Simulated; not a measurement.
Species: Br2, charge 1, doublet. Br2+ (parent SMILES BrBr, doublet).
B3LYP-D3(BJ)/def2-TZVP minimum from the program:
```
Br
Br 1 2.2221
```
Charge +1, spin multiplicity 2.

Total energies in aug-cc-pVDZ, 13 correlated electrons, 28 frozen orbitals. UHF or UKS for unpaired electrons; spin-orbit terms are left out. Correlated methods leave the cores frozen (noble-gas shells, and filled d and f shells in the p block). No relativity. Spin-orbit terms, left out, reach several kcal/mol for Br and I, and more for heavier atoms. The determinant of Br2+ (parent SMILES BrBr, doublet) is a saddle point of the SCF energy; a lower one exists, and all energies below rest on the saddle point. The spin of Br2+ (parent SMILES BrBr, doublet) was assumed.

```json
[
 {"method": "HF", "program": "unnamed code", "energy (Eh)": "-5144.38278", "minus CCSDT(Q) (mEh)": "268.20"},
 {"method": "MP2", "program": "unnamed code", "energy (Eh)": "-5144.61803", "minus CCSDT(Q) (mEh)": "32.96"},
 {"method": "CCSD", "program": "unnamed code", "energy (Eh)": "-5144.63983", "minus CCSDT(Q) (mEh)": "11.15"},
 {"method": "CCSD(T)", "program": "unnamed code", "energy (Eh)": "-5144.64922", "minus CCSDT(Q) (mEh)": "1.77"},
 {"method": "CCSDT(Q)", "program": "unnamed code", "energy (Eh)": "-5144.65098", "minus CCSDT(Q) (mEh)": "0.00"}
]
```

Rough core times of the program's runs on a shared machine: CCSD(T) under 20 s, CCSDT(Q) 60 s.
